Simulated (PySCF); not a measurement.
Electric field gradients and quadrupole coupling constants

Compound: RuCp(CO)2Cl, C₇H₅ClO₂Ru (singlet state).
Geometry (PBE0-D3(BJ)/def2-SVP, Å), atoms numbered from 1 in this order:
```
atom  x, y, z in Å
Ru1   -0.1256   -0.1105   -0.7085
C2    -1.0920    0.1433    1.3073
C3    -0.1129    1.1718    1.0849
C4     1.1602    0.5479    0.9572
C5     0.9781   -0.8704    1.0995
C6    -0.4071   -1.1007    1.3106
H7    -2.1606    0.2875    1.4528
H8    -0.3037    2.2433    1.0494
H9     2.1092    1.0604    0.8068
H10    1.7563   -1.6300    1.0603
H11   -0.8789   -2.0798    1.3806
C12    1.1993   -0.1596   -2.0197
O13    2.0376   -0.1858   -2.7968
C14   -1.1891    0.9819   -1.7823
O15   -1.8530    1.6663   -2.4126
Cl16  -1.1521   -1.9994   -1.7233
```

Field gradients from the PBE0/pcSseg-1 (def2-TZVP on Ru) density (PySCF, non-relativistic but for the core potentials past Kr), principal values in atomic units, ordered |Vxx| ≤ |Vyy| ≤ |Vzz|:

| atom | Vxx | Vyy | Vzz |
| --- | --- | --- | --- |
| O13 | -0.0285 | -0.1532 | 0.1818 |
| O15 | -0.0246 | -0.1557 | 0.1804 |
| Cl16 | -1.4148 | -1.4659 | 2.8807 |

Question: Find the asymmetry η = (Vxx − Vyy)/Vzz and the couplings χ = eQV/h (234.96 MHz × Q in barn × V in au), with Q(17O) = −0.0256 b, Q(35Cl) = −0.0817 b.

Answer: 
| atom | environment | nucleus | η | χzz (MHz) | χxx (MHz) | χyy (MHz) |
| --- | --- | --- | --- | --- | --- | --- |
| O13 | oxygen bonded to C | 17O | 0.69 | -1.093 | 0.172 | 0.922 |
| O15 | oxygen bonded to C | 17O | 0.73 | -1.085 | 0.148 | 0.937 |
| Cl16 | chlorine bonded to Ru | 35Cl | 0.02 | -55.30 | 27.16 | 28.14 |

The gradient is axial or nearly so (η below 0.05) at Cl16. The tensor is traceless: Vxx + Vyy + Vzz = 0.

Question: What is Vzz at O13 in SI units (1 au = 9.71736 × 10²¹ V/m²)?

Answer: 0.1818 au = 1.767 × 10²¹ V/m².

Question: What couplings would deuterons (Q(2H) = 0.00286 b) have in place of the hydrogens, at this geometry?

Answer: 
| atom | bonded to | bond length (Å) | Vzz (au) | η | χzz (kHz) |
| --- | --- | --- | --- | --- | --- |
| H7 | C2 | 1.088 | 0.3125 | 0.07 | 210 |
| H8 | C3 | 1.089 | 0.3099 | 0.05 | 208 |
| H9 | C4 | 1.089 | 0.3099 | 0.05 | 208 |
| H10 | C5 | 1.088 | 0.3123 | 0.07 | 210 |
| H11 | C6 | 1.089 | 0.3053 | 0.05 | 205 |

Isolated species at its PBE0-D3(BJ)/def2-SVP geometry, gas phase. Atoms past krypton carry effective core potentials; spin–orbit coupling is left out. A larger basis could move these couplings by a tenth or more.

These values come from a run that also computed NMR shieldings. The run took 4.0 min of wall time (grids of density and orbitals included) on Intel Xeon at 2.50 GHz, one thread (shared host), and the process peaked at 1.4 GiB of memory.
